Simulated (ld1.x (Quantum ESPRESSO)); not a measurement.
## At (Z = 85), TM: configuration errors across variants

* Element: astatine (At)
* Generator: ld1.x (Quantum ESPRESSO) 7.5
* Type: norm-conserving Troullier–Martins (Kleinman–Bylander form)
* Functional: LDA (PZ)
* Relativity: scalar-relativistic
* Frozen core: [Xe] 4f14
* Valence charge: 17
* Reference configuration: 5d10 6s1.5 6p5.5
* Partial waves: 6p (bound): rc 1.90 bohr; 5d (bound): rc 1.80 bohr; 6s (bound): rc 1.50 bohr
* Local potential: the s channel
* Core correction: a·sin(br)/r model core, default radius (core density twice the valence density)

All-electron excitation energies from the reference (eV): (1) 5d10 6s2 6p5 -6.447; (2) 5d10 6s2 6p4 4.245; (3) 5d10 6s2 6p3 23.207; (4) 5d10 6s2 6p1 88.684; (5) 5d10 6s1 6p5 17.885; (6) 5d9 6s2 6p5 40.058; (7) 5d10 6s2 6p5.3 -8.178; (8) 5d10 6s1.5 6p5.5 spin -0.118; (9) 5d10 6s2 6p5 spin -6.558.

Spin tests fill each open shell by Hund’s rule, majority spin first.

The default core radius of the base comes out at 0.78 bohr.

3 further variants failed, have other tests or another functional or relativity, and are left out.

A true bound ghost makes a file unfit for plane-wave use even where its test errors are small: the radial tests pick states by their node count and pass the ghost by.

Errors AE − PS in meV (a dash: test not solved or not reliable):

| change | (1) | (2) | (3) | (4) | (5) | (6) | (7) | (8) | (9) | bound ghosts |
| --- | --- | --- | --- | --- | --- | --- | --- | --- | --- | --- |
| base | +0.3 | -6.1 | -11 | -17 | -0.9 | -137 | +2.2 | +1.3 | +1.3 | none |
| core correction none | +1.0 | -5.5 | -8.8 | +4.1 | +0.6 | -91 | +2.9 | +5.5 | +3.3 | none |
| wave 6s (bound): rc 1.50 bohr becomes 6s (bound): rc 1.32 bohr | -2.3 | -13 | -24 | -43 | -3.3 | -18 | +0.1 | +1.4 | -1.2 | none |
| local potential the d channel | -1.4 | -7.2 | -24 | -64 | -16 | -294 | -1.6 | +1.2 | -0.8 | s, p |
| wave 6p (bound): rc 1.90 bohr becomes 6p (bound): rc 1.50 bohr | -0.8 | -8.7 | -20 | -86 | -2.1 | -84 | +1.0 | 0.0 | -0.3 | p |
| wave 5d (bound): rc 1.80 bohr becomes 5d (bound): rc 2.18 bohr | +0.3 | -6.2 | -11 | -16 | -1.0 | -63 | +2.2 | +0.8 | +1.1 | none |
| wave 5d (bound): rc 1.80 bohr becomes 5d (bound): rc 1.40 bohr | +0.3 | -6.2 | -11 | -17 | -0.9 | -143 | +2.2 | +1.3 | +1.2 | none |

**Question.** Give the same row for: wave 5d (bound): rc 1.80 bohr becomes 5d (bound): rc 1.46 bohr.

**Answer.** +0.3, -6.1, -11, -17, -0.8, -144, +2.2, +1.3, +1.3; bound ghosts: none.

Run times: 8 timed runs behind this took 1.7 to 2.7 s of wall time each (median 1.8 s), on one thread (processor not recorded).
